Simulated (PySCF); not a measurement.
PySCF input file for hexamethyldisiloxane (C6H18OSi2), SMILES C[Si](O[Si](C)(C)C)(C)C, CAM-B3LYP/def2-SVP. The structure is a stationary point at B3LYP-D3(BJ)/def2-SVP. Other conformers were not sampled.

```python
import numpy as np
from pyscf import gto, scf, dft, lo
from pyscf.data import radii
from pyscf.prop.polarizability import rks as pol

mol = gto.M(
    atom='''
    C    -0.52690229   -2.66409037   -1.51068678
    Si   -0.00153824   -1.57993944   -0.07285197
    C     1.73305880   -2.03020994    0.49895026
    C    -1.21432326   -1.74007793    1.35933431
    O     0.00000002    0.00000000   -0.61495623
    Si    0.00153824    1.57993943   -0.07285197
    C     0.52690238    2.66409038   -1.51068676
    C    -1.73305883    2.03020995    0.49895017
    C     1.21432319    1.74007794    1.35933437
    H    -0.53664432   -3.72918892   -1.22598601
    H    -1.53770193   -2.39379887   -1.85667168
    H     0.16350278   -2.54486234   -2.36132777
    H     1.78587807   -3.08002164    0.83222085
    H     2.04980886   -1.39205558    1.33978833
    H     2.46040714   -1.89674320   -0.31839868
    H    -1.26755815   -2.77871981    1.72562797
    H    -0.91356732   -1.10210136    2.20687304
    H    -2.22845892   -1.43688247    1.05203973
    H     1.53770202    2.39379887   -1.85667160
    H     0.53664439    3.72918892   -1.22598599
    H    -0.16350266    2.54486234   -2.36132778
    H    -1.78587811    3.08002164    0.83222076
    H    -2.46040711    1.89674321   -0.31839880
    H    -2.04980893    1.39205558    1.33978823
    H     1.26755806    2.77871982    1.72562804
    H     2.22845886    1.43688247    1.05203984
    H     0.91356721    1.10210135    2.20687309
    ''',
    basis='def2-SVP',
    charge=0,
    spin=0,
    symmetry=True,
    max_memory=1600,
    verbose=4,
)
mf = dft.RKS(mol, xc='cam-b3lyp').density_fit(auxbasis='def2-universal-jkfit')
mf.grids.level = 3
mf.conv_tol = 1e-10
mf.max_cycle = 100
mf.kernel()
mf.analyze()

# [left out here: the lines that compute and print the populations, bond orders and multipoles]
```

Log of the run:

```
[...]
MO #222 (B #110), energy= 3.03547057856432 occ= 0
MO #223 (B #111), energy= 3.16063279258201 occ= 0
MO #224 (A #113), energy= 3.25997815584401 occ= 0
 ** Mulliken pop on meta-lowdin orthogonal AOs  **
 ** Mulliken pop  **
pop of  0 C 1s            1.99984
pop of  0 C 2s            1.05508
pop of  0 C 3s            0.00309
pop of  0 C 2px           1.12850
pop of  0 C 2py           1.15423
pop of  0 C 2pz           1.19897
pop of  0 C 3px           0.00265
pop of  0 C 3py           0.00239
pop of  0 C 3pz           0.00264
pop of  0 C 3dxy          0.00033
pop of  0 C 3dyz          0.00078
pop of  0 C 3dz^2         0.00052
pop of  0 C 3dxz          0.00098
pop of  0 C 3dx2-y2       0.00121
pop of  1 Si 1s           1.99999
pop of  1 Si 2s           1.99979
pop of  1 Si 3s           0.92187
pop of  1 Si 4s           0.00486
pop of  1 Si 2px          1.99985
pop of  1 Si 2py          1.99983
pop of  1 Si 2pz          1.99985
pop of  1 Si 3px          0.69104
pop of  1 Si 3py          0.50385
pop of  1 Si 3pz          0.66944
pop of  1 Si 4px          0.01059
pop of  1 Si 4py          0.00583
pop of  1 Si 4pz          0.01064
pop of  1 Si 3dxy         0.01033
pop of  1 Si 3dyz         0.01319
pop of  1 Si 3dz^2        0.00755
pop of  1 Si 3dxz         0.01202
pop of  1 Si 3dx2-y2      0.01196
pop of  2 C 1s            1.99984
pop of  2 C 2s            1.05699
pop of  2 C 3s            0.00309
pop of  2 C 2px           1.23885
pop of  2 C 2py           1.11828
pop of  2 C 2pz           1.12777
pop of  2 C 3px           0.00239
pop of  2 C 3py           0.00280
pop of  2 C 3pz           0.00252
pop of  2 C 3dxy          0.00018
pop of  2 C 3dyz          0.00095
pop of  2 C 3dz^2         0.00056
pop of  2 C 3dxz          0.00089
pop of  2 C 3dx2-y2       0.00124
pop of  3 C 1s            1.99984
pop of  3 C 2s            1.05735
pop of  3 C 3s            0.00303
pop of  3 C 2px           1.17646
pop of  3 C 2py           1.11329
pop of  3 C 2pz           1.19619
pop of  3 C 3px           0.00248
pop of  3 C 3py           0.00271
pop of  3 C 3pz           0.00227
pop of  3 C 3dxy          0.00037
pop of  3 C 3dyz          0.00086
pop of  3 C 3dz^2         0.00042
pop of  3 C 3dxz          0.00095
pop of  3 C 3dx2-y2       0.00121
pop of  4 O 1s            1.99993
pop of  4 O 2s            1.59501
pop of  4 O 3s            0.00123
pop of  4 O 2px           1.83934
pop of  4 O 2py           1.55417
pop of  4 O 2pz           1.81374
pop of  4 O 3px           0.00533
pop of  4 O 3py           0.00085
pop of  4 O 3pz           0.00505
pop of  4 O 3dxy          0.00003
pop of  4 O 3dyz          0.00130
pop of  4 O 3dz^2         0.00066
pop of  4 O 3dxz          0.00040
pop of  4 O 3dx2-y2       0.00108
pop of  5 Si 1s           1.99999
pop of  5 Si 2s           1.99979
pop of  5 Si 3s           0.92187
pop of  5 Si 4s           0.00486
pop of  5 Si 2px          1.99985
pop of  5 Si 2py          1.99983
pop of  5 Si 2pz          1.99985
pop of  5 Si 3px          0.69104
pop of  5 Si 3py          0.50385
pop of  5 Si 3pz          0.66944
pop of  5 Si 4px          0.01059
pop of  5 Si 4py          0.00583
pop of  5 Si 4pz          0.01064
pop of  5 Si 3dxy         0.01033
pop of  5 Si 3dyz         0.01319
pop of  5 Si 3dz^2        0.00755
pop of  5 Si 3dxz         0.01202
pop of  5 Si 3dx2-y2      0.01196
pop of  6 C 1s            1.99984
pop of  6 C 2s            1.05508
pop of  6 C 3s            0.00309
pop of  6 C 2px           1.12850
pop of  6 C 2py           1.15423
pop of  6 C 2pz           1.19897
pop of  6 C 3px           0.00265
pop of  6 C 3py           0.00239
pop of  6 C 3pz           0.00264
pop of  6 C 3dxy          0.00033
pop of  6 C 3dyz          0.00078
pop of  6 C 3dz^2         0.00052
pop of  6 C 3dxz          0.00098
pop of  6 C 3dx2-y2       0.00121
pop of  7 C 1s            1.99984
pop of  7 C 2s            1.05699
pop of  7 C 3s            0.00309
pop of  7 C 2px           1.23885
pop of  7 C 2py           1.11828
pop of  7 C 2pz           1.12777
pop of  7 C 3px           0.00239
pop of  7 C 3py           0.00280
pop of  7 C 3pz           0.00252
pop of  7 C 3dxy          0.00018
pop of  7 C 3dyz          0.00095
pop of  7 C 3dz^2         0.00056
pop of  7 C 3dxz          0.00089
pop of  7 C 3dx2-y2       0.00124
pop of  8 C 1s            1.99984
pop of  8 C 2s            1.05735
pop of  8 C 3s            0.00303
pop of  8 C 2px           1.17646
pop of  8 C 2py           1.11329
pop of  8 C 2pz           1.19619
pop of  8 C 3px           0.00248
pop of  8 C 3py           0.00271
pop of  8 C 3pz           0.00227
pop of  8 C 3dxy          0.00037
pop of  8 C 3dyz          0.00086
pop of  8 C 3dz^2         0.00042
pop of  8 C 3dxz          0.00095
pop of  8 C 3dx2-y2       0.00121
pop of  9 H 1s            0.88982
pop of  9 H 2s            0.00533
pop of  9 H 2px           0.00004
pop of  9 H 2py           0.00098
pop of  9 H 2pz           0.00013
pop of  10 H 1s           0.88597
pop of  10 H 2s           0.00606
pop of  10 H 2px          0.00080
pop of  10 H 2py          0.00010
pop of  10 H 2pz          0.00020
pop of  11 H 1s           0.88486
pop of  11 H 2s           0.00609
pop of  11 H 2px          0.00035
pop of  11 H 2py          0.00006
pop of  11 H 2pz          0.00069
pop of  12 H 1s           0.88892
pop of  12 H 2s           0.00532
pop of  12 H 2px          0.00014
pop of  12 H 2py          0.00088
pop of  12 H 2pz          0.00013
pop of  13 H 1s           0.88923
pop of  13 H 2s           0.00547
pop of  13 H 2px          0.00022
pop of  13 H 2py          0.00031
pop of  13 H 2pz          0.00059
pop of  14 H 1s           0.88665
pop of  14 H 2s           0.00603
pop of  14 H 2px          0.00056
pop of  14 H 2py          0.00004
pop of  14 H 2pz          0.00050
pop of  15 H 1s           0.88740
pop of  15 H 2s           0.00535
pop of  15 H 2px          0.00008
pop of  15 H 2py          0.00084
pop of  15 H 2pz          0.00022
pop of  16 H 1s           0.89229
pop of  16 H 2s           0.00538
pop of  16 H 2px          0.00011
pop of  16 H 2py          0.00031
pop of  16 H 2pz          0.00072
pop of  17 H 1s           0.88740
pop of  17 H 2s           0.00578
pop of  17 H 2px          0.00090
pop of  17 H 2py          0.00009
pop of  17 H 2pz          0.00012
pop of  18 H 1s           0.88597
pop of  18 H 2s           0.00606
pop of  18 H 2px          0.00080
pop of  18 H 2py          0.00010
pop of  18 H 2pz          0.00020
pop of  19 H 1s           0.88982
pop of  19 H 2s           0.00533
pop of  19 H 2px          0.00004
pop of  19 H 2py          0.00098
pop of  19 H 2pz          0.00013
pop of  20 H 1s           0.88486
pop of  20 H 2s           0.00609
pop of  20 H 2px          0.00035
pop of  20 H 2py          0.00006
pop of  20 H 2pz          0.00069
pop of  21 H 1s           0.88892
pop of  21 H 2s           0.00532
pop of  21 H 2px          0.00014
pop of  21 H 2py          0.00088
pop of  21 H 2pz          0.00013
pop of  22 H 1s           0.88665
pop of  22 H 2s           0.00603
pop of  22 H 2px          0.00056
pop of  22 H 2py          0.00004
pop of  22 H 2pz          0.00050
pop of  23 H 1s           0.88923
pop of  23 H 2s           0.00547
pop of  23 H 2px          0.00022
pop of  23 H 2py          0.00031
pop of  23 H 2pz          0.00059
pop of  24 H 1s           0.88740
pop of  24 H 2s           0.00535
pop of  24 H 2px          0.00008
pop of  24 H 2py          0.00084
pop of  24 H 2pz          0.00022
pop of  25 H 1s           0.88740
pop of  25 H 2s           0.00578
pop of  25 H 2px          0.00090
pop of  25 H 2py          0.00009
pop of  25 H 2pz          0.00012
pop of  26 H 1s           0.89229
pop of  26 H 2s           0.00538
pop of  26 H 2px          0.00011
pop of  26 H 2py          0.00031
pop of  26 H 2pz          0.00072
 [note: PySCF takes these on meta-Lowdin orbitals]
 ** Mulliken atomic charges  **
charge of    0C =     -0.55121
charge of    1Si =      1.12750
charge of    2C =     -0.55636
charge of    3C =     -0.55742
charge of    4O =     -0.81813
charge of    5Si =      1.12750
charge of    6C =     -0.55121
charge of    7C =     -0.55636
charge of    8C =     -0.55742
charge of    9H =      0.10371
charge of   10H =      0.10687
charge of   11H =      0.10796
charge of   12H =      0.10461
charge of   13H =      0.10417
charge of   14H =      0.10623
charge of   15H =      0.10611
charge of   16H =      0.10120
charge of   17H =      0.10571
charge of   18H =      0.10687
charge of   19H =      0.10371
charge of   20H =      0.10796
charge of   21H =      0.10461
charge of   22H =      0.10623
charge of   23H =      0.10417
charge of   24H =      0.10611
charge of   25H =      0.10571
charge of   26H =      0.10120
Dipole moment(X, Y, Z, Debye): -0.00000, -0.00000,  0.61961
Mulliken charges [-0.2244  0.6343 -0.2355 -0.2507 -0.5719  0.6343 -0.2244 -0.2355 -0.2507
  0.0357  0.0424  0.044   0.0377  0.0363  0.043   0.0395  0.0383  0.0454
  0.0424  0.0357  0.044   0.0377  0.043   0.0363  0.0395  0.0454  0.0383] spin [0. 0. 0. 0. 0. 0. 0. 0. 0. 0. 0. 0. 0. 0. 0. 0. 0. 0. 0. 0. 0. 0. 0. 0.
 0. 0. 0.]
lowdin charges [-0.2574  0.6493 -0.2623 -0.2649 -0.3502  0.6493 -0.2574 -0.2623 -0.2649
  0.0336  0.0359  0.0368  0.0341  0.0329  0.0358  0.0352  0.0311  0.0349
  0.0359  0.0336  0.0368  0.0341  0.0358  0.0329  0.0352  0.0349  0.0311] spin [0. 0. 0. 0. 0. 0. 0. 0. 0. 0. 0. 0. 0. 0. 0. 0. 0. 0. 0. 0. 0. 0. 0. 0.
 0. 0. 0.]
meta_lowdin charges [-0.5512  1.1275 -0.5564 -0.5574 -0.8181  1.1275 -0.5512 -0.5564 -0.5574
  0.1037  0.1069  0.108   0.1046  0.1042  0.1062  0.1061  0.1012  0.1057
  0.1069  0.1037  0.108   0.1046  0.1062  0.1042  0.1061  0.1057  0.1012] spin [0. 0. 0. 0. 0. 0. 0. 0. 0. 0. 0. 0. 0. 0. 0. 0. 0. 0. 0. 0. 0. 0. 0. 0.
 0. 0. 0.]
IAO charges [-0.7049  1.3031 -0.7095 -0.7101 -0.8609  1.3031 -0.7049 -0.7095 -0.7101
  0.1371  0.1414  0.1426  0.1384  0.1374  0.1408  0.1403  0.1342  0.1397
  0.1414  0.1371  0.1426  0.1384  0.1408  0.1374  0.1403  0.1397  0.1342] spin [0. 0. 0. 0. 0. 0. 0. 0. 0. 0. 0. 0. 0. 0. 0. 0. 0. 0. 0. 0. 0. 0. 0. 0.
 0. 0. 0.]
bond order C1-Si2: Mayer 0.998, Wiberg (Lowdin) 0.995
bond order Si2-C3: Mayer 1.006, Wiberg (Lowdin) 0.989
bond order Si2-C4: Mayer 0.999, Wiberg (Lowdin) 0.985
bond order Si2-O5: Mayer 1.047, Wiberg (Lowdin) 1.200
bond order O5-Si6: Mayer 1.047, Wiberg (Lowdin) 1.200
bond order Si6-C7: Mayer 0.998, Wiberg (Lowdin) 0.995
bond order Si6-C8: Mayer 1.006, Wiberg (Lowdin) 0.989
bond order Si6-C9: Mayer 0.999, Wiberg (Lowdin) 0.985
bond order C1-H10: Mayer 0.954, Wiberg (Lowdin) 0.967
bond order C1-H11: Mayer 0.961, Wiberg (Lowdin) 0.966
bond order C1-H12: Mayer 0.961, Wiberg (Lowdin) 0.966
bond order C3-H13: Mayer 0.954, Wiberg (Lowdin) 0.967
bond order C3-H14: Mayer 0.954, Wiberg (Lowdin) 0.966
bond order C3-H15: Mayer 0.961, Wiberg (Lowdin) 0.967
bond order C4-H16: Mayer 0.952, Wiberg (Lowdin) 0.966
bond order C4-H17: Mayer 0.958, Wiberg (Lowdin) 0.967
bond order C4-H18: Mayer 0.960, Wiberg (Lowdin) 0.967
bond order C7-H19: Mayer 0.961, Wiberg (Lowdin) 0.966
bond order C7-H20: Mayer 0.954, Wiberg (Lowdin) 0.967
bond order C7-H21: Mayer 0.961, Wiberg (Lowdin) 0.966
bond order C8-H22: Mayer 0.954, Wiberg (Lowdin) 0.967
bond order C8-H23: Mayer 0.961, Wiberg (Lowdin) 0.967
bond order C8-H24: Mayer 0.954, Wiberg (Lowdin) 0.966
bond order C9-H25: Mayer 0.952, Wiberg (Lowdin) 0.966
bond order C9-H26: Mayer 0.960, Wiberg (Lowdin) 0.967
bond order C9-H27: Mayer 0.958, Wiberg (Lowdin) 0.967
dipole / D [-0.     -0.      0.6196] traceless quadrupole (Buckingham) / D A [[-1.2217  0.1474  0.    ]
 [ 0.1474  3.5555  0.    ]
 [ 0.      0.     -2.3338]]
ESP charges [-0.6735  1.113  -0.6788 -0.6833 -0.7384  1.113  -0.6735 -0.6788 -0.6833
  0.134   0.1485  0.1522  0.1376  0.1437  0.1467  0.1398  0.1406  0.1486
  0.1485  0.134   0.1522  0.1376  0.1467  0.1437  0.1398  0.1486  0.1406]
Isotropic polarizability 109.049057013
Polarizability anisotropy 11.8885296894
```

The calculation finished and met its thresholds.

Cost: around 7 core-minutes (rough).
